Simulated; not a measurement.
Reactions of `C#C[SiH2]C=O`.

Program: an electronic-structure code. Geometries: PBE0-D4/def2-TZVP. ΔE: electronic, gas phase. CCSD(T)/CBS is the MP2 limit (def2-TZVPP, def2-QZVPP) plus CCSD(T) − MP2 in def2-TZVPP, frozen cores. This one scheme is used for every species. Functionals use def2-TZVPP. For Br outer-core shells are correlated without core-valence functions, which leaves a few kJ/mol of doubt a bond. Scalar relativity is left out up to krypton. One conformer a species, not always the lowest.

```tsv
reaction	CCSD/CBS(def2) (eV)	PBE-D4 (eV)
`C#C[SiH2]C=O` + `[AlH2][Cl]` → `C#C[SiH2][AlH][Cl]` + `C=O`	-0.27	-0.34
`C#C[SiH2]C=O` + PH₃ → `C#C[SiH2]P` + `C=O`	-0.41	-0.42
`C#C[SiH2]C=O` + `C[S][AlH][Cl]` → `C#C[SiH2][AlH][Cl]` + `CSC=O`	0.69	0.36
`C#C[SiH2]C=O` + HCl → `O=C[SiH2]Cl` + `C#C`	-0.61	-0.55
`C#C[SiH2]C=O` + `C[SiH2][SiH2]Br` → `O=C[SiH2]Br` + `C#C[SiH2][SiH2]C`	0.01	0.00
`C#C[SiH2]C=O` + `C[Si](F)(F)CO` → `C#C[SiH2]CO` + `C[Si](F)(F)C=O`	0.04	0.06
`C#C[SiH2]C=O` + `[AlH2][SiH2]O[SiH3]` → `O=C[SiH2]O[SiH3]` + `C#C[SiH2][AlH2]`	-0.22	-0.21
`C#C[SiH2]C=O` + HBr → `O=C[SiH2]Br` + `C#C`	-0.61	-0.54
`C#C[SiH2]C=O` + `[OH][Zn][CH2]Cl` → `O=C[SiH2][Zn][OH]` + `C#CCCl`	0.11	-0.06
`C#C[SiH2]C=O` + `C1N[SiH2]O1` → `C#C[SiH3]` + `O=CN1CO[SiH2]1`	-0.74	-0.85
```

(1) Give the CCSD(T)/CBS values in the same order. (Estimate.)

Largest T1 diagnostic: 0.017, for `O=C[SiH2][Zn][OH]`.

Answers

(1) The program gave: -0.27, -0.42, 0.64, -0.60, 0.01, 0.04, -0.22, -0.60, 0.12, -0.75 eV.

Wall-clock times of runs on species here (2 to 13 atoms): PBE-D4/def2-TZVPP single point (27 runs), 0.25 to 5.5 s each; CCSD(T)/def2-QZVPP single point (6 runs), 0.95 to 10 s each; PBE0-D4/def2-TZVP relaxation (27 runs), 0.65 s to 4.5 min each; PBE0-D4/def2-TZVP vibrational analysis (20 runs), 1.5 s to 4.1 min each. They ran on 2 to 4 threads of various AMD EPYC, Arm Neoverse and Intel Xeon processors (where recorded). Some hosts were shared, and the program was a development build.
